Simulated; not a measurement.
All-electron atom: Cl IV in [Ne] 3s2 3p1 4s1 (not the ground configuration). All-electron calculation, non-relativistic Kohn-Sham, LDA (Slater exchange, Perdew-Wang correlation), spin-polarised, spherical densities, point nucleus; open shells are filled with parallel spins first. Program: a radial shooting solver on a logarithmic mesh with Libxc functionals.

Unscreened Slater integrals over Kohn-Sham orbitals (eV). They are taken over the spin-up orbitals. Empty in this configuration: 3d.

integral,value
"F0(4s,4s)",7.7817
"F0(4s,3p)",9.6381
"G1(4s,3p)",0.95523
"F0(4s,3s)",9.7426
"G0(4s,3s)",0.68250
"F0(4s,2p)",10.934
"G1(4s,2p)",0.42633
"F0(4s,3d)",9.4009
"G2(4s,3d)",1.4124
"F0(3p,3p)",16.732
"F2(3p,3p)",8.5248
"F0(3p,3s)",17.283
"G1(3p,3s)",11.569
"F0(3p,2p)",22.612
"F2(3p,2p)",4.3897
"G0(3p,2p)",1.8198
"G2(3p,2p)",1.8443
"F0(3p,3d)",15.569
"F2(3p,3d)",7.7154
"G1(3p,3d)",9.6250
"G3(3p,3d)",5.9195
"F0(3s,3s)",17.903
"F0(3s,2p)",23.690
"G1(3s,2p)",1.9910
"F0(3s,3d)",16.042
"G2(3s,3d)",7.4378
"F0(2p,2p)",61.414
"F2(2p,2p)",28.507
"F0(2p,3d)",19.612
"F2(2p,3d)",3.3093
"G1(2p,3d)",2.1839
"G3(2p,3d)",1.2309
"F0(3d,3d)",14.660
"F2(3d,3d)",7.2448
"F4(3d,3d)",4.6115

Derived for the open shells (J is the average intra-shell exchange parameter used in DFT+U). 3p: J = F2/5 = 1.705 eV.

The run behind this took 0.15 s (wall time) on one thread (processor not recorded).
